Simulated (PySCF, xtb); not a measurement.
C₅H₆O₂, SMILES C#CCC1OCO1. Other conformers were not sampled.

Harmonic wavenumbers (cm⁻¹) from GFN2-xTB (xtb 6.7.1) at its own minimum, in rising order: 71, 103, 166, 295, 309, 348, 600, 642, 701, 804, 888, 915, 1024, 1034, 1069, 1081, 1084, 1111, 1144, 1161, 1223, 1264, 1272, 1333, 1405, 1483, 2298, 2824, 2869, 2908, 2965, 2971, 3400.

Q: What does PBE-D3(BJ)/def2-SVP (PySCF 2.14.0) give at its own minimum? (An estimate is asked for; the answer gives what the named calculation found.)

A: 94, 100, 173, 304, 330, 359, 639, 658, 684, 802, 825, 907, 967, 988, 992, 1045, 1081, 1110, 1137, 1154, 1239, 1276, 1352, 1364, 1367, 1488, 2173, 2879, 2896, 2949, 2965, 3015, 3409. Paired by order, the mean absolute difference is 28 cm⁻¹ and the zero-point energies are 61.1 and 61.1 kcal/mol.
